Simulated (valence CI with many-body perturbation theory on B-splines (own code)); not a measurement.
Values are calculated unless marked as measured or tabulated.
# Energy levels of Md36+

Level of theory: configuration interaction combined with many-body perturbation theory (CI+MBPT): five valence electrons over a frozen Dirac-Fock core [Kr] 4d10 4f14, a basis of 9 s, 9 p, 8 d, 6 f, 3 g, 1 h functions for each j, with the one-electron correlation potential Σ1 (screened to all orders), the two-electron term Σ2, the three-electron term Σ3, Breit, model QED; selected single and double excitations, second order for the rest, scaled by the run's own slope (own B-spline code, finite nucleus).

No measured spectrum was set against this ion. As an estimate, large intervals hold to a few tenths of a per cent, small ones and those within an open d or f shell to about a per cent. The list stops below the first excitations out of the core.

Levels 1 to 9 of 9, with energies above the lowest level, (5s^2 5p1/2^2 5p3/2) J=3/2. "Leading %" is the weight of the configuration and term that name the level; weights of strongly mixed levels are sums over their largest components and can fall short, so below about 35 % the name and the second component can differ from the true leading terms, or belong to a minority configuration. In the jj column 3d3/2^4 stands for four electrons in 3d with j = 3/2.

```csv
No.,Configuration,Term,J,E (cm⁻¹),Leading %,g,Leading jj
1,5s2 5p3,2P°,3/2,0,48,1.347,5s^2 5p1/2^2 5p3/2 (100 %)
2,5s2 5p3,4S°,3/2,1021500,55,1.462,5s^2 5p1/2 5p3/2^2 (99 %)
3,5s2 5p3,2D°,5/2,1052500,99,1.197,5s^2 5p1/2 5p3/2^2 (99 %)
4,5s2 5p2 5d,2D,3/2,1073600,41,0.788,5s^2 5p1/2^2 5d3/2 (99 %)
5,5s2 5p3,2P°,1/2,1093200,99,0.661,5s^2 5p1/2 5p3/2^2 (99 %)
6,5s2 5p2 5d,2D,5/2,1300300,34,1.205,5s^2 5p1/2^2 5d5/2 (98 %)
7,5s 5p4,4P,5/2,1722700,68,1.471,5s 5p1/2^2 5p3/2^2 (96 %)
8,5s 5p4,2S,1/2,1810100,62,2.055,5s 5p1/2^2 5p3/2^2 (96 %)
9,5s 5p4,2P,3/2,1817700,46,1.185,5s 5p1/2^2 5p3/2^2 (93 %)
```

The ionisation energy to 5s2 5p2 3P_0 of the next ion comes out as 1281.5 eV (NIST: 1290 ± 60 eV (theoretical)). All 9 levels together are meant to be complete up to 2063900 cm⁻¹.

Cost: the calculation behind this needed 1.9 min on one thread of Arm Neoverse V1. The host was shared with other jobs, which can slow a run.
